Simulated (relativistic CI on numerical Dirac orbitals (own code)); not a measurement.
**Energy levels of Cf VI**

These numbers are calculated, not measured: Dirac-Coulomb-Breit CI, KLI orbitals optimised for each configuration, model QED (radiative potential, 1s self-energy scaled to tabulated hydrogen-like ionisation energies), valence Slater integrals scaled by 0.85 (own radial code, finite nucleus).

Configurations in the expansion (outside the closed core [Rn]): 5f⁷.

The lowest level is 5f⁷ ⁸S°7/2, with 74 % of that term; Hund's rules for 5f⁷ give ⁸S° with J = 7/2, in agreement.

| No. | Configuration | Term | J | E (cm⁻¹) | % | Next component (%) | jj configuration (%) |
| --- | --- | --- | --- | --- | --- | --- | --- |
| 1 | 5f⁷ | ⁸S° | 7/2 | 0.0 | 74 | 21 ⁶P° | 5f5/2^4 5f7/2^3 (35) |
| 2 | 5f⁷ | ⁴D° | 7/2 | 20303.8 | 17 | 11 ⁸S° | 5f7/2 (70) |
| 3 | 5f⁷ | ⁶P° | 5/2 | 25518.2 | 41 | 30 ⁶D° | 5f5/2^5 5f7/2^2 (55) |
| 4 | 5f⁷ | ⁶I° | 7/2 | 26650.2 | 38 | 24 ⁴H° | 5f5/2^5 5f7/2^2 (62) |
| 5 | 5f⁷ | ⁶I° | 9/2 | 28125.7 | 43 | 23 ⁴H° | 5f5/2^5 5f7/2^2 (72) |
| 6 | 5f⁷ | ⁶P° | 3/2 | 28651.0 | 57 | 24 ⁶D° | 5f5/2^4 5f7/2^3 (45) |
| 7 | 5f⁷ | ⁶I° | 17/2 | 30249.9 | 61 | 26 ⁴K° | 5f5/2^5 5f7/2^2 (50) |
| 8 | 5f⁷ | ⁶I° | 11/2 | 31136.8 | 65 | 17 ⁴H° | 5f5/2^4 5f7/2^3 (43) |
| 9 | 5f⁷ | ⁶I° | 13/2 | 32373.4 | 69 | 10 ⁴H° | 5f5/2^4 5f7/2^3 (40) |
| 10 | 5f⁷ | ⁶I° | 15/2 | 32885.3 | 75 | 15 ⁴K° | 5f5/2^4 5f7/2^3 (51) |
| 11 | 5f⁷ | ⁶D° | 9/2 | 33223.4 | 41 | 21 ⁶I° | 5f5/2^4 5f7/2^3 (66) |
| 12 | 5f⁷ | ⁶D° | 7/2 | 35998.6 | 28 | 22 ⁴D° | 5f5/2^5 5f7/2^2 (46) |
| 13 | 5f⁷ | ⁴G° | 5/2 | 38560.2 | 21 | 19 ⁴F° | 5f5/2^5 5f7/2^2 (50) |
| 14 | 5f⁷ | ⁶I° | 7/2 | 38750.3 | 25 | 13 ⁶P° | 5f5/2^4 5f7/2^3 (45) |
| 15 | 5f⁷ | ⁶D° | 1/2 | 39343.8 | 89 | 5 ⁴P° | 5f5/2^4 5f7/2^3 (51) |
| 16 | 5f⁷ | ⁶D° | 5/2 | 39690.4 | 31 | 30 ⁶P° | 5f5/2^4 5f7/2^3 (39) |
| 17 | 5f⁷ | ⁶D° | 3/2 | 40241.4 | 51 | 24 ⁶P° | 5f5/2^4 5f7/2^3 (50) |
| 18 | 5f⁷ | ⁶G° | 11/2 | 40690.8 | 32 | 26 ⁶F° | 5f5/2^4 5f7/2^3 (46) |
| 19 | 5f⁷ | ⁶G° | 9/2 | 41600.4 | 21 | 15 ⁴G° | 5f5/2^5 5f7/2^2 (51) |
| 20 | 5f⁷ | ⁴N° | 17/2 | 41918.4 | 31 | 27 ²M° | 5f5/2^4 5f7/2^3 (48) |
| 21 | 5f⁷ | ⁶G° | 3/2 | 42475.3 | 34 | 26 ⁴F° | 5f5/2^4 5f7/2^3 (60) |
| 22 | 5f⁷ | ⁴H° | 13/2 | 44465.5 | 22 | 16 ²I° | 5f5/2^5 5f7/2^2 (54) |
| 23 | 5f⁷ | ⁴G° | 11/2 | 44715.8 | 24 | 17 ²H° | 5f5/2^5 5f7/2^2 (55) |
| 24 | 5f⁷ | ⁶G° | 13/2 | 45491.0 | 43 | 23 ⁶H° | 5f5/2^4 5f7/2^3 (45) |
| 25 | 5f⁷ | ⁴G° | 9/2 | 45824.2 | 23 | 17 ⁶I° | 5f5/2^3 5f7/2^4 (40) |
| 26 | 5f⁷ | ⁶G° | 7/2 | 46617.8 | 26 | 17 ²G° | 5f5/2^4 5f7/2^3 (55) |
| 27 | 5f⁷ | ⁴D° | 1/2 | 46800.2 | 48 | 45 ⁶F° | 5f5/2^4 5f7/2^3 (46) |
| 28 | 5f⁷ | ⁴G° | 7/2 | 47168.6 | 23 | 23 ⁴F° | 5f5/2^4 5f7/2^3 (45) |
| 29 | 5f⁷ | ⁴N° | 19/2 | 48000.2 | 49 | 22 ⁴L° | 5f5/2^4 5f7/2^3 (91) |
| 30 | 5f⁷ | ⁴N° | 23/2 | 48921.6 | 60 | 27 ²O° | 5f5/2^4 5f7/2^3 (87) |
| 31 | 5f⁷ | ⁴L° | 13/2 | 48926.2 | 34 | 27 ⁴H° | 5f5/2^4 5f7/2^3 (82) |
| 32 | 5f⁷ | ⁴I° | 15/2 | 49497.9 | 22 | 15 ⁶I° | 5f5/2^5 5f7/2^2 (54) |
| 33 | 5f⁷ | ⁶G° | 5/2 | 49658.5 | 26 | 25 ⁴G° | 5f5/2^4 5f7/2^3 (64) |
| 34 | 5f⁷ | ⁴K° | 11/2 | 50578.2 | 35 | 19 ²I° | 5f5/2^4 5f7/2^3 (79) |
| 35 | 5f⁷ | ⁴L° | 15/2 | 50592.8 | 46 | 16 ⁶H° | 5f5/2^4 5f7/2^3 (81) |
| 36 | 5f⁷ | ⁴G° | 9/2 | 50650.2 | 20 | 19 ⁶G° | 5f5/2^4 5f7/2^3 (48) |
| 37 | 5f⁷ | ⁴N° | 21/2 | 51013.8 | 70 | 11 ⁴M° | 5f5/2^4 5f7/2^3 (68) |
| 38 | 5f⁷ | ⁴H° | 7/2 | 51306.6 | 37 | 16 ²G° | 5f5/2^4 5f7/2^3 (55) |
| 39 | 5f⁷ | ⁶F° | 5/2 | 51486.8 | 26 | 18 ⁴F° | 5f5/2^4 5f7/2^3 (47) |
| 40 | 5f⁷ | ⁶F° | 3/2 | 51839.1 | 33 | 31 ⁶G° | 5f5/2^4 5f7/2^3 (48) |
| 41 | 5f⁷ | ⁴H° | 11/2 | 52269.3 | 29 | 25 ⁴G° | 5f5/2^4 5f7/2^3 (78) |
| 42 | 5f⁷ | ⁴N° | 17/2 | 52851.4 | 35 | 28 ⁴L° | 5f5/2^3 5f7/2^4 (62) |
| 43 | 5f⁷ | ⁴H° | 9/2 | 52865.2 | 21 | 18 ⁶H° | 5f5/2^4 5f7/2^3 (57) |
| 44 | 5f⁷ | ⁴F° | 5/2 | 52971.2 | 23 | 23 ⁶H° | 5f5/2^3 5f7/2^4 (46) |
| 45 | 5f⁷ | ⁴H° | 9/2 | 53542.7 | 32 | 19 ⁶F° | 5f5/2^4 5f7/2^3 (50) |

Energies count from the lowest computed level; ° marks odd parity. Filled j subshells are mostly left out of the jj labels.

The mean weight of the leading LS term, summed over parents, in these 45 levels is 39 %, and that of the leading jj configuration (from the same eigenvectors) 56 %, so jj coupling describes them better and the LS labels are nominal.

One configuration and one scale for all Slater integrals: terms of lower spin can come out thousands of cm⁻¹ low, and their order can be wrong.

LS names give the leading component of a level, which can be under half, so a name can repeat, a term be missing and a line seem to break the LS rules.

Cost: the calculation behind this took 0.23 s (wall time) on one thread (processor not recorded).
